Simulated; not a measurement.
Reaction (formal hydrolysis of a Ge–C bond): `CC#[C][GeH2][NH2]` + H₂O → `[NH2][GeH2][OH]` + `C#CC`

Isolated molecules relaxed with PBE0-D4/def2-TZVP; ΔE leaves out vibrations. CCSD(T)/CBS is the MP2 limit (def2-TZVPP, def2-QZVPP) plus CCSD(T) − MP2 in def2-TZVPP, frozen cores. This one scheme is used for every species. Functionals use def2-TZVPP. For Ge outer-core shells are correlated without core-valence functions, which leaves a few kJ/mol of doubt a bond. Scalar relativity is left out up to krypton. One conformer a species, not always the lowest.

`CC#[C][GeH2][NH2]`:

Cartesian coordinates in Å:
```
C -1.731 -1.354 -1.691
C -0.987 -0.654 -0.663
C -0.369 -0.071 0.197
Ge 0.635 0.850 1.528
N 2.327 1.314 0.979
H -1.227 -1.278 -2.657
H -1.834 -2.414 -1.445
H -2.734 -0.934 -1.800
H -0.101 2.150 1.879
H 0.788 -0.071 2.744
H 2.330 1.945 0.188
H 2.902 0.516 0.742
```

H₂O:

```xyz
3

O     0.100    0.316   -0.203
H    -0.754   -0.121   -0.185
H     0.655   -0.196    0.389
```

`[NH2][GeH2][OH]`:

Cartesian coordinates in Å:
```
N 0.484 -0.754 1.075
Ge -0.326 -0.017 -0.377
O 0.866 1.136 -1.024
H 0.512 -0.197 1.915
H 0.216 -1.702 1.293
H -1.612 0.795 -0.087
H -0.588 -1.162 -1.371
H 0.448 1.901 -1.425
```

`C#CC`:

Cartesian coordinates in Å:
```
C -1.452 -0.803 0.370
C -0.427 -0.236 0.109
C 0.811 0.448 -0.206
H -2.361 -1.305 0.601
H 0.751 0.930 -1.185
H 1.031 1.218 0.537
H 1.649 -0.253 -0.226
```

```json
{"level": "PBE-D4", "ΔE (eV)": "-0.06"}
{"level": "r2SCAN", "ΔE (eV)": "-0.12"}
{"level": "HF/def2-TZVPP", "ΔE (eV)": "-0.19"}
{"level": "HF/def2-QZVPP", "ΔE (eV)": "-0.21"}
```

**Question.** What does CCSD(T)/CBS give? (Estimate.)

**Answer.** Computed: -0.06 eV. The listed levels differ from it by 0.00, -0.06, -0.13, -0.15 eV.

Largest T1 diagnostic among the species: 0.011.

The D4 term adds +0.04 eV with B3LYP and +0.03 eV with PBE0; it sums over pairs of atoms, weighted by their polarisabilities, and B3LYP, whose exchange is more repulsive, gets the larger term. In def2-TZVPP, CCSD(T) changes the Hartree–Fock value by +0.15 eV (the triples alone add +0.02 eV) and MP2 changes it by +0.18 eV.

B3LYP here is the variant with VWN-RPA as its local correlation; programs differ in this.

CCSD(T)/CBS has its own doubt, a few kJ/mol and more with outer-core shells, so smaller differences from it don't rank the levels.

Wall-clock times of runs on species here (3 to 12 atoms): PBE-D4/def2-TZVPP single point (4 runs), 0.25 to 2.3 s each on 2 to 4 threads; CCSD(T)/def2-QZVPP single point, 1.4 s on 2 threads; PBE0-D4/def2-TZVPP single point (4 runs), 0.2 to 2.5 s each on 2 to 4 threads; MP2/def2-QZVPP single point (2 runs), 17 to 19 s each on 2 to 4 threads; PBE0-D4/def2-TZVP vibrational analysis (3 runs), 0.8 to 89 s each on 2 to 4 threads; CCSD(T)/def2-TZVPP single point (4 runs), 0.3 to 77 s each on 2 to 4 threads. They ran on Arm Neoverse V1 or Intel Xeon 6975P-C (where recorded). Some hosts were shared with other jobs. The program was a development build.
